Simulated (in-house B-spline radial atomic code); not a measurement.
Values are calculated unless marked as measured or tabulated.
C6 from the polarisability at imaginary frequency: Rf III (Rf2+)

BP86 linear response of the closed shell [Rn] 5f14 7s2, from an all-electron radial atomic-structure program (B-spline basis); scalar-relativistic (spin-free one-electron X2C), finite nucleus, no spin-orbit coupling; shells from n = 5 respond.

The dispersion coefficient of two like species is C6 = (3/π) ∫ α(iu)² du from 0 to ∞.

```csv
u (hartree),α(iu) (bohr³)
0,29.04
0.156,23.91
0.364,14.42
0.624,8.666
1.04,5.187
1.56,3.426
2.34,2.201
3.64,1.293
5.2,0.8032
7.79,0.4421
13,0.1909
26,0.05545
```

Problem. Fit one oscillator, α(iu) = α(0)/(1 + u²/ω²), through u = 0.624 and estimate C6.

Solution. From α(0)/α(iu) − 1 = 29.04/8.666 − 1 = 2.3510, ω = u/√2.3510 = 0.4070 hartree (11.1 eV). London's formula gives C6 = (3/4) α(0)² ω = 0.75 × 29.04² × 0.4070 = 257.4 hartree·bohr⁶, and the oscillator holds f = α(0) ω² = 4.81 electrons, of a sum of oscillator strengths of 46.6.

Problem. How does that compare with the full integral?

Solution. The program's quadrature over all excitations gives C6 = 252.6, so the single oscillator is off by +1.9 %. At the last point the fit gives α = 0.00711 against 0.0555: higher excitations, and deeper shells where there are any, keep the true curve higher at large u.

Timing: the run behind this took 2 s on one thread of Intel Xeon Platinum 8559C (Emerald Rapids). The host was shared with other jobs, which can slow a run.
